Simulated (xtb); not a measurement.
xtb input (GFN2-xTB):

```bash
xtb mol.xyz --gfn 2 --ohess tight --chrg 1 --uhf 1
```
mol.xyz:
```
2

Cs    -0.98595225    -0.75669545    -0.85446087
Br     1.03537077     0.74136385     0.88594551
```

Output:

```
-----------------------------------------------------------
     |                   =====================                   |
     |                           x T B                           |
     |                   =====================                   |
     |                         S. Grimme                         |
     |          Mulliken Center for Theoretical Chemistry        |
     |                    University of Bonn                     |
      -----------------------------------------------------------

   xtb is free software: you can redistribute it and/or modify it under
   the terms of the GNU Lesser General Public License as published by
   the Free Software Foundation, either version 3 of the License, or
   (at your option) any later version.

   xtb is distributed in the hope that it will be useful,
   but WITHOUT ANY WARRANTY; without even the implied warranty of
   MERCHANTABILITY or FITNESS FOR A PARTICULAR PURPOSE.  See the
   GNU Lesser General Public License for more details.

   Cite this work as:
   * C. Bannwarth, E. Caldeweyher, S. Ehlert, A. Hansen, P. Pracht,
     J. Seibert, S. Spicher, S. Grimme, WIREs Comput. Mol. Sci., 2020, 11,
     e01493. DOI: 10.1002/wcms.1493

   for GFN2-xTB:
   * C. Bannwarth, S. Ehlert and S. Grimme., J. Chem. Theory Comput., 2019,
     15, 1652-1671. DOI: 10.1021/acs.jctc.8b01176
   for GFN1-xTB:
   * S. Grimme, C. Bannwarth, P. Shushkov, J. Chem. Theory Comput., 2017,
     13, 1989-2009. DOI: 10.1021/acs.jctc.7b00118
   for GFN0-xTB:
   * P. Pracht, E. Caldeweyher, S. Ehlert, S. Grimme, ChemRxiv, 2019, preprint.
     DOI: 10.26434/chemrxiv.8326202.v1
   for GFN-FF:
   * S. Spicher and S. Grimme, Angew. Chem. Int. Ed., 2020, 59, 15665-15673.
     DOI: 10.1002/anie.202004239

   for ALPB and GBSA implicit solvation:
   * S. Ehlert, M. Stahn, S. Spicher, S. Grimme, J. Chem. Theory Comput.,
     2021, 17, 4250-4261. DOI: 10.1021/acs.jctc.1c00471

   for ddCOSMO and CPCM-X implicit solvation:
   * M. Stahn, S. Ehlert, S. Grimme, J. Phys. Chem. A,
     2023, XX, XXXX-XXXX. DOI: 10.1021/acs.jpca.3c04382

   for DFT-D4:
   * E. Caldeweyher, C. Bannwarth and S. Grimme, J. Chem. Phys., 2017,
     147, 034112. DOI: 10.1063/1.4993215
   * E. Caldeweyher, S. Ehlert, A. Hansen, H. Neugebauer, S. Spicher,
     C. Bannwarth and S. Grimme, J. Chem. Phys., 2019, 150, 154122.
     DOI: 10.1063/1.5090222
   * E. Caldeweyher, J.-M. Mewes, S. Ehlert and S. Grimme, Phys. Chem. Chem. Phys.
     2020, 22, 8499-8512. DOI: 10.1039/D0CP00502A

   for sTDA-xTB:
   * S. Grimme and C. Bannwarth, J. Chem. Phys., 2016, 145, 054103.
     DOI: 10.1063/1.4959605

   in the mass-spec context:
   * V. Asgeirsson, C. Bauer and S. Grimme, Chem. Sci., 2017, 8, 4879.
[...]

Wiberg/Mayer (AO) data.
largest (>0.10) Wiberg bond orders for each atom

 ---------------------------------------------------------------------------
     #   Z sym  total        # sym  WBO       # sym  WBO       # sym  WBO
 ---------------------------------------------------------------------------
     1  55 Cs   0.296 --     2 Br   0.296
     2  35 Br   0.296 --     1 Cs   0.296
 ---------------------------------------------------------------------------

molecular dipole:
                 x           y           z       tot (Debye)
 q only:       -1.429      -1.108      -1.241
   full:       -1.625      -1.253      -1.410       6.328
molecular quadrupole (traceless):
                xx          xy          yy          xz          yz          zz
 q only:        1.615       5.375      -1.430       6.145       4.645      -0.185
  q+dip:        2.042       6.756      -1.813       7.736       5.837      -0.230
   full:        1.709       5.710      -1.510       6.520       4.936      -0.198

           -------------------------------------------------
          |                Geometry Summary                 |
           -------------------------------------------------
Molecule has the following symmetry elements: (Cinf) (sigma)
It seems to be the Cinfv point group

      molecular mass/u    :      212.8089797
   center of mass at/Å    :       -0.2663180      -0.2233518      -0.2348359
  moments of inertia/u·Å² :        0.0000000E+00   0.6242981E+03   0.6242981E+03
rotational constants/cm⁻¹ :             Infinity   0.2700254E-01   0.2700254E-01

           -------------------------------------------------
          |               Frequency Printout                |
           -------------------------------------------------
 vibrational frequencies (cm⁻¹)
eigval :        0.00     0.00     0.00     0.00     0.00    49.15
 reduced masses (amu)
   1:113.00   2:113.00   3:113.00   4: 99.80   5: 99.80   6: 99.80
 IR intensities (km·mol⁻¹)
   1:  4.58   2:  4.58   3:  4.58   4:  1.28   5:  1.28   6:  1.18
 Raman intensities (Ä⁴*amu⁻¹)
   1:  0.00   2:  0.00   3:  0.00   4:  0.00   5:  0.00   6:  0.00
 output can be read by thermo (or use thermo option).
 writing <g98.out> molden fake output.
 recommended (thermochemical) frequency scaling factor: 1.0
           -------------------------------------------------
          |             Thermodynamic Functions             |
           -------------------------------------------------

cin symmetry found (for desy threshold:  0.10E+00) used in thermo

          ...................................................
          :                      SETUP                      :
          :.................................................:
          :  # frequencies                           1      :
          :  # imaginary freq.                       0      :
          :  linear?                              true      :
          :  only rotor calc.                    false      :
          :  symmetry                              cin      :
          :  rotational number                       1      :
          :  scaling factor                  1.0000000      :
          :  rotor cutoff                   50.0000000 cm⁻¹ :
          :  imag. cutoff                  -20.0000000 cm⁻¹ :
          :.................................................:

    mode    ω/cm⁻¹     T·S(HO)/kcal·mol⁻¹    T·S(FR)/kcal·mol⁻¹   T·S(vib)
   ------------------------------------------------------------------------
       1     49.15    -1.44646 ( 48.28%)    -1.06141 ( 51.72%)    -1.24730
   ------------------------------------------------------------------------

   temp. (K)  partition function   enthalpy   heat capacity  entropy
                                   cal/mol     cal/K/mol   cal/K/mol   J/K/mol
 298.15  VIB   4.74                  525.016      1.469      4.184
         ROT  0.767E+04              592.502      1.987     19.765
         INT  0.363E+05             1117.518      3.456     23.948
         TR   0.300E+28             1481.254      4.968     41.950
         TOT                        2598.7719     8.4243    65.8983   275.7184

       T/K    H(0)-H(T)+PV         H(T)/Eh          T*S/Eh         G(T)/Eh
   ------------------------------------------------------------------------
    298.15    0.414141E-02    0.425337E-02    0.313104E-01   -0.270570E-01
   ------------------------------------------------------------------------

         :::::::::::::::::::::::::::::::::::::::::::::::::::::
         ::                  THERMODYNAMIC                  ::
         :::::::::::::::::::::::::::::::::::::::::::::::::::::
         :: total free energy          -3.898126842358 Eh   ::
         ::.................................................::
         :: total energy               -3.871069815076 Eh   ::
         :: zero point energy           0.000111962679 Eh   ::
         :: G(RRHO) w/o ZPVE           -0.027168989961 Eh   ::
         :: G(RRHO) contrib.           -0.027057027282 Eh   ::
         :::::::::::::::::::::::::::::::::::::::::::::::::::::

optimized geometry written to: xtbopt.xyz

           -------------------------------------------------
          | TOTAL ENERGY               -3.871069815076 Eh   |
          | TOTAL ENTHALPY             -3.866816445689 Eh   |
          | TOTAL FREE ENERGY          -3.898126842358 Eh   |
Note: The following floating-point exceptions are signalling: IEEE_DIVIDE_BY_ZERO IEEE_UNDERFLOW_FLAG IEEE_DENORMAL
normal termination of xtb
          | GRADIENT NORM               0.000000802667 Eh/α |
          | HOMO-LUMO GAP               3.384842783384 eV   |
           -------------------------------------------------

------------------------------------------------------------------------
------------------------------------------------------------------------
 total:
 SCF:
 ANC optimizer:
 analytical hessian:
```
